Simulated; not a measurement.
Values are calculated unless marked as measured or tabulated.
Question: The mean radii <r> (bohr) of the occupied orbitals of an atom or ion are listed with their occupations. Code: a radial shooting solver on a logarithmic mesh with Libxc functionals. Model: non-relativistic Kohn-Sham, LDA (Slater exchange, Perdew-Wang correlation), spin-unpolarised, spherical densities, point nucleus.

orbital  occ.      <r>
1s          2  0.01527
2s          2  0.06372
2p          6  0.05367
3s          2   0.1568
3p          6   0.1484
3d         10   0.1281
4s          2   0.3172
4p          6   0.3134
4d         10   0.3025
4f          7   0.2763

Name the element and its charge.

Answer: Z = 99, einsteinium, charge +46: Es46+ in [Kr] 4d10 4f7. The 1s radius gives Z: for a bare nucleus <r> = 1.5/Z, 0.01515 bohr for Z = 99, and screening makes it slightly larger (0.01527 here). The occupations add up to 53, and the charge is Z minus that.

Time and hardware: the run behind this needed 0.08 s (wall time) on one thread (processor not recorded).
